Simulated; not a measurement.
All-electron atom: Ge III in [Ar] 3d9.5 4s2 4d0.5 (fractional occupations, a model configuration). Method: Dirac Kohn-Sham, BLYP, spin-unpolarised, spherical densities, point nucleus; open shells fill j = l - 1/2 first; computed with a radial shooting solver on a logarithmic mesh with Libxc functionals.

X-ray form factor f0, the Fourier transform of the density (f0(0) = 30):

sin(theta)/lambda (1/angstrom)  f0 (electrons)
0.05                                    29.552
0.1                                     28.412
0.15                                    26.926
0.2                                     25.303
0.25                                    23.645
0.3                                     22.009
0.4                                     18.916
0.5                                     16.143
0.6                                     13.748
0.8                                     10.195
1                                        8.070
1.25                                     6.631
1.5                                      5.775
2                                        4.445

Timing: the calculation behind this took 0.16 s of wall time on one thread (processor not recorded).
